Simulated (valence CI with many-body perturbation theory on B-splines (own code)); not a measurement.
# Ts LXXVII: fill in the table

Method: configuration interaction combined with many-body perturbation theory (CI+MBPT): five valence electrons over a frozen Dirac-Fock core [Kr], a basis of 7 s, 7 p, 8 d, 6 f, 4 g, 1 h functions for each j, with the one-electron correlation potential Σ1, the two-electron term Σ2, the three-electron term Σ3, Breit, model QED; selected CI, second order for the rest (own B-spline code, finite nucleus).

The last digits are not significant, and no measured levels were compared; by estimate large intervals hold to a few tenths of a per cent, small ones and those within an open d or f shell to about a per cent. The list stops below the first excitations out of the core. Only levels of the ground parity were solved; by the run's estimate the other parity begins above the list, which can be wrong where configurations are misplaced. The start configuration was taken from a lighter ion of the sequence.

| Level | E (cm⁻¹) |
| --- | --- |
| (4d3/2^4 4d5/2) J=5/2 | 0 |
| (4d3/2^3 4d5/2^2) J=5/2 [a] | 1492700 |
| (4d3/2^3 4d5/2^2) J=7/2 [a] | ? |
| (4d3/2^3 4d5/2^2) J=11/2 | 1568500 |
| (4d3/2^3 4d5/2^2) J=3/2 [a] | 1570300 |
| (4d3/2^3 4d5/2^2) J=9/2 | 1602300 |
| (4d3/2^3 4d5/2^2) J=5/2 [b] | ? |
| (4d3/2^3 4d5/2^2) J=7/2 [b] | ? |
| (4d3/2^3 4d5/2^2) J=1/2 | 1662100 |
| (4d3/2^3 4d5/2^2) J=3/2 [b] | 1770000 |

Levels are named by their leading jj configuration (3d3/2^4 stands for four electrons in 3d with j = 3/2), which in mixed levels can hold well under half, so a name can repeat and another be missing. Letters in brackets count levels of one name in rising energy.

(1) The levels stand in rising order. What does the calculation give for the missing energies?

Answers

(1) (4d3/2^3 4d5/2^2) J=7/2 [a] 1557300; (4d3/2^3 4d5/2^2) J=5/2 [b] 1627800; (4d3/2^3 4d5/2^2) J=7/2 [b] 1650000.

Cost: the calculation behind this needed 2.5 min of wall time on one thread of Intel Xeon Platinum 8375C (Ice Lake). The host was shared with other jobs.
